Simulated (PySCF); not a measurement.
**C₆ coefficients of unlike pairs at wB97X-V**

Calculated with PySCF 2.14 from the dipole response of each species, C₆(A,B) = (3/π) ∫ α_A(iu) α_B(iu) du, in atomic units, from isotropic polarisabilities. For ions this is the dispersion term alone; charge-induced terms of lower order in 1/R come first.

| species | configuration | basis | relativity | α (bohr³) | C₆ (like pair) |
| --- | --- | --- | --- | --- | --- |
| B³⁺ | 1s2 (1S) | aug-cc-pVQZ (6s5p4d3f2g) | none | 0.01968 | 0.002434 |
| Be²⁺ | 1s2 (1S) | aug-cc-pVTZ with one added diffuse shell each of s, p, d, f type (6s5p4d3f) | none | 0.04176 | 0.006035 |
| Rn | [Rn] (1S) | aug-cc-pVQZ-PP with one added diffuse shell each of s, p, d, f, g type with ECP60MDF (8s8p6d4f3g) | core potential | 33.86 | 411.7 |

Task: Estimate C₆ for Be²⁺ with B³⁺.

Result: The integral gives 0.003665. The combination rule 2 C_A C_B / (C_A α_B/α_A + C_B α_A/α_B) gives 0.003668 and the geometric mean 0.003832.

No spin-orbit coupling is included.

The other pairs:

```json
{"pair": "Rn, B³⁺", "C₆": "0.5182"}
{"pair": "Rn, Be²⁺", "C₆": "1.023"}
```
